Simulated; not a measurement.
All-electron atom: Cm XXXVII in [Kr] 4d10 4f14. All-electron calculation, scalar-relativistic Kohn-Sham, exchange-only LDA, spin-polarised, spherical densities, point nucleus. Program: a radial shooting solver on a logarithmic mesh with Libxc functionals.

Radial electron density D(r) = 4 pi r^2 rho(r):

r (bohr),D(r) (e/bohr)
0.0009576,26.54
0.00108,30.74
0.001217,35.49
0.001373,40.84
0.001547,46.82
0.001745,53.43
0.001967,60.67
0.002218,68.50
0.002501,76.87
0.002842,86.24
0.003205,95.28
0.003613,104.3
0.004074,113.1
0.004593,121.3
0.005179,128.4
0.005839,134.2
0.006584,138.3
0.007423,140.3
0.008437,140.1
0.009513,137.8
0.01073,134.0
0.01209,129.4
0.01363,125.1
0.01537,122.4
0.01733,122.7
0.01954,126.9
0.02204,135.6
0.02504,149.0
0.02824,163.6
0.03184,177.3
0.0359,186.9
0.04047,189.8
0.04563,185.0
0.05145,174.1
0.05801,161.1
0.06541,151.5
0.07434,150.0
0.08382,158.0
0.0945,170.8
0.1066,180.9
0.1201,180.8
0.1355,167.7
0.1527,145.8
0.1722,124.8
0.1942,113.7
0.2207,115.7
0.2488,124.2
0.2805,128.5
0.3163,120.8
0.3566,100.4
0.4021,72.68
0.4533,45.53
0.5111,24.46
0.5763,11.16
0.655,3.971
0.7385,1.234
0.8327,0.3097
0.9388,0.06122
1.059,0.009256

D(r) has 4 maxima, at r = 0.00785, 0.0398, 0.114, 0.278 bohr, and minima at 0.0163, 0.0709, 0.202 bohr, inside which lie 1.84, 10.80, 30.64 electrons.

The run behind this took 0.29 s on one thread (processor not recorded).
